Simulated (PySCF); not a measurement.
Compound: C7H6FO (doublet state).
Z-matrix (Å and degrees, GFN2-xTB geometry), rows numbered from 1:
```
O 
C   1  1.3420
C   2  1.3880  1  127.34
C   3  1.4249  2  120.08  1   179.92
C   4  1.3703  3  121.75  2   179.96
C   5  1.3936  4  120.98  3    -0.02
C   6  1.3906  5  119.39  4     0.02
C   7  1.3691  6  119.51  5     0.01
F   8  1.3678  3  118.39  2     0.06
H   1  0.9685  2  110.73  3    -0.01
H   2  1.0791  1  112.50  3  -179.96
H   4  1.0791  3  117.68  2    -0.06
H   5  1.0798  4  119.59  3   180.00
H   6  1.0778  5  120.61  4  -179.97
H   7  1.0790  6  121.29  5  -179.97
```

The hyperfine couplings belong to this conformer and change with its torsions.

The species is `c1(F)c(cccc1)[CH]O` [radical].

Computed, not measured: UKS B3LYP, pcH-1 on C F H O, non-relativistic, mean-field spin-orbit, GIAO (PySCF 2.14.0). One conformer (not necessarily the lowest) at the GFN2-xTB geometry, without solvent, vibrations or thermal averaging. The geometry wasn't refined by DFT: couplings that depend on bond lengths, twists or pyramidal angles can differ widely from those at the functional's own minimum. The SCF solution wasn't tested for stability. ⟨S²⟩ is 0.776 where a pure state has 0.75.

Principal values of hyperfine tensors in MHz (contact and dipolar terms together), for some of the nuclei:

```csv
atom,isotope,A1,A2,A3
C2,13C,-0.40,0.36,152.69
H11,1H,-65.18,-44.18,-17.59
F9,19F,-26.93,-11.03,125.71
C8,13C,6.87,7.99,69.06
C6,13C,2.74,4.49,70.53
C4,13C,3.89,4.16,58.55
C7,13C,-37.45,-14.90,-13.19
C5,13C,-36.61,-14.74,-12.95
```

Problem. Split each tensor into its isotropic and traceless parts, and turn a_iso into mT with g = 2.0033.

Solution. a_iso = (A1 + A2 + A3)/3, Ti = Ai − a_iso; 1 mT corresponds to 28.038 MHz.

```
atom  a_iso (MHz)  a_iso (mT)      T1      T2      T3
  C2        50.88       1.815  -51.28  -50.52  101.81
 H11       -42.32      -1.509  -22.86   -1.87   24.73
  F9        29.25       1.043  -56.18  -40.28   96.46
  C8        27.97       0.998  -21.11  -19.98   41.08
  C6        25.92       0.925  -23.18  -21.43   44.61
  C4        22.20       0.792  -18.31  -18.04   36.35
  C7       -21.85      -0.779  -15.61    6.95    8.66
  C5       -21.43      -0.764  -15.18    6.69    8.49
```

Problem. What spin density at the nucleus of C5 lies behind its contact coupling (g_N = 1.40482)?

Solution. a_FC = 800.24 MHz bohr³ × g_N × ρ(0)/(2S). With a_FC = -21.43 MHz and 2S = 1, ρ(0) = -0.01906 bohr⁻³.

Problem. C3 (13C, g_N = 1.40482) isn't in the table. Its spin density at the nucleus is -0.03409 bohr⁻³. What is its contact coupling?

Solution. By the same relation, a_FC = -38.3 MHz. Its full tensor has the principal values -54.69, -32.17, -28.11 MHz.

Problem. Which nucleus of the table has the largest anisotropic coupling, and what is its form?

Solution. C2: -51.3, -50.5, 101.8 MHz, axial, in the ratio −1:−1:+2, the form that spin in one p orbital centred on that nucleus gives.

Problem. What first-order splitting does C2 cause when the field lies along A1, A2 or A3 of its tensor (g taken as isotropic, no quadrupole term)?

Solution. 2 lines (I = 1/2), spaced by |A_i|/(g × 13.996): 0.01, 0.01, 5.45 mT along the axes of A1, A2 and A3.

Run time: the PySCF run behind this (15 atoms in its input) took 66 s of wall time on one thread of Arm Neoverse V2, with a peak memory of 0.97 GiB. The host was shared with other jobs, which can slow a run.
